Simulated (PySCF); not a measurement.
Choosing a molecule for a target property.

Species are written as SMILES; each is one conformer at its optimised geometry, gas phase, non-relativistic unless stated; the electronic structure was computed with PySCF and density fitting.

Dipoles, sizes and rotational constants follow the conformer. The torsions of the flexible species, by atom-mapped SMILES:
- `[O:1]=[S:2](=[O:3])([OH:4])[C@@:5]1([SiH3:6])[CH:7]=[CH:8][O:9][SiH2:10]1`: O1–S2–C5–Si6 -68°, H–O4–S2–O1 16°
- `[CH3:1][CH:2]([CH3:3])[CH2:4][N:5]([CH3:6])[SiH2:7][SH:8]`: C1–C2–C4–N5 -175°, C2–C4–N5–C6 -100°, C4–N5–Si7–S8 27°, H–S8–Si7–N5 170°
- `[CH3:1][CH2:2][NH:3][SiH2:4][S:5][CH:6]([CH3:7])[CH3:8]`: C1–C2–N3–Si4 -86°, C2–N3–Si4–S5 175°, N3–Si4–S5–C6 176°, Si4–S5–C6–C7 154°
- `[CH2:1]=[CH:2][CH2:3][n:4]1[n:5][c:6]([F:7])[c:8]([S:9][CH3:10])[n:11]1`: C1–C2–C3–N4 126°, C2–C3–N4–N5 78°, C6–C8–S9–C10 -179°
- `[CH3:1][O:2]/[CH:3]=[CH:4]/[O:5][CH:6]([F:7])[F:8]`: C1–O2–C3–C4 -2°, C3–C4–O5–C6 20°, C4–O5–C6–F7 164°

Task: Wanted: HOMO energy between -8 eV and -6.5 eV (PBE0/pcSseg-1) and dipole moment above 1.4 D (PBE0/pcSseg-1), at GFN2-xTB geometries. Which candidate meets both?
A. `O=S(=O)(O)[C@@]1([SiH3])C=CO[SiH2]1` (C3H8O4SSi2)
B. `FPF` (F2HP)
C. `CC(C)CN(C)[SiH2]S` (C5H15NSSi)
D. `CCN[SiH2]SC(C)C` (C5H15NSSi)

Result: A. Computed values:
| species | HOMO energy | dipole moment |
| --- | --- | --- |
| FPF (F2HP) | -8.34 eV | 1.93 D |
| O=S(=O)(O)[C@@]1([SiH3])C=CO[SiH2]1 (C3H8O4SSi2) | -7.18 eV | 2.70 D |
| CCN[SiH2]SC(C)C (C5H15NSSi) | -6.61 eV | 1.24 D |
| CC(C)CN(C)[SiH2]S (C5H15NSSi) | -6.37 eV | 1.62 D |

Task: Wanted: smallest rotational constant between 0.8 GHz and 4 GHz (GFN2-xTB) and HOMO–LUMO gap above 6.3 eV (PBE0/pcSseg-1), at GFN2-xTB geometries. Which candidate meets both?
A. `FPF` (F2HP)
B. `C(=C\OC(F)F)/OC` (C4H6F2O2)
C. `O=S(=O)(O)[C@@]1([SiH3])C=CO[SiH2]1` (C3H8O4SSi2)
D. `n1n(CC=C)nc(c1SC)F` (C6H8FN3S)

Result: B. Computed values:
```
                                         species  smallest rotational constant  HOMO–LUMO gap
                   n1n(CC=C)nc(c1SC)F (C6H8FN3S)                     0.459 GHz        5.89 eV
O=S(=O)(O)[C@@]1([SiH3])C=CO[SiH2]1 (C3H8O4SSi2)                     0.747 GHz        6.72 eV
                      C(=C\OC(F)F)/OC (C4H6F2O2)                     0.816 GHz        7.46 eV
                                      FPF (F2HP)                     6.762 GHz        7.58 eV
```

Time and hardware: 6 timed runs behind this (PBE0/pcSseg-1 NMR shielding; inputs of 4 to 23 atoms) needed 5.5 s to 2 min of wall time each (median 58 s), on one thread of various Arm Neoverse and Intel Xeon processors (where recorded). Some hosts were shared, so the times are rough.
